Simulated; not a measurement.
Reactions of `NBO[SiH2]F`.

Computed with an electronic-structure code on PBE0-D4/def2-TZVP structures; ΔE is electronic, products minus reactants. CBS: MP2 limit from def2 TZ/QZ plus the TZ coupled-cluster correction, frozen cores. This one scheme is used for every species. DFT in def2-TZVPP. B3LYP here is the variant with VWN-RPA as its local correlation; programs differ in this. For Ge outer-core shells are correlated without core-valence functions, which leaves a few kJ/mol of doubt a bond. Scalar relativity is left out up to krypton. One conformer a species, not always the lowest.

```csv
reaction,CCSD(T)/CBS(def2) (kJ/mol)
`NBO[SiH2]F` + `N=CF` → `BO[SiH2]F` + `N=C(N)F`,?
`NBO[SiH2]F` → `N[SiH2]OBF`,56
`NBO[SiH2]F` + H₂S → `NBS` + `O[SiH2]F`,?
`NBO[SiH2]F` + `N[SiH](O)O` → `O[SiH](O)N[SiH2]F` + `NBO`,35
`NBO[SiH2]F` + `CCN` → `CCNBN` + `O[SiH2]F`,22
`NBO[SiH2]F` + `O[SiH3]` → `NBO[SiH3]` + `O[SiH2]F`,-2
`NBO[SiH2]F` + `[CH3][GeH2][F]` → `CBO[SiH2]F` + `[NH2][GeH2][F]`,92
`NBO[SiH2]F` + `O[SiH](O)O` → `O[SiH](O)O[SiH2]F` + `NBO`,-14
`NBO[SiH2]F` + `CC1BC1` → `NBC1BC1` + `CO[SiH2]F`,142
`NBO[SiH2]F` + H₂ → `NBO[SiH3]` + H–F,?
```

(1) Fill in the missing values. (Best estimate.)

Largest T1 diagnostic: 0.013, for `N=CF`.

## Answers

(1) Computed: `NBO[SiH2]F` + `N=CF` → `BO[SiH2]F` + `N=C(N)F`: +132.6 kJ/mol; `NBO[SiH2]F` + H₂S → `NBS` + `O[SiH2]F`: +52.5 kJ/mol; `NBO[SiH2]F` + H₂ → `NBO[SiH3]` + H–F: +134.3 kJ/mol.

Wall-clock times of runs on species here (2 to 14 atoms): PBE0-D4/def2-TZVPP single point (25 runs), 0.05 to 14 s each on 2 to 4 threads, plus one NVIDIA H100 GPU for one of the runs; PBE0-D4/def2-TZVP vibrational analysis (19 runs), 0.15 s to 4 min each on 2 to 4 threads. They ran on various AMD EPYC and Arm Neoverse processors (where recorded). Some hosts and some GPUs were shared with other jobs. The program was a development build.
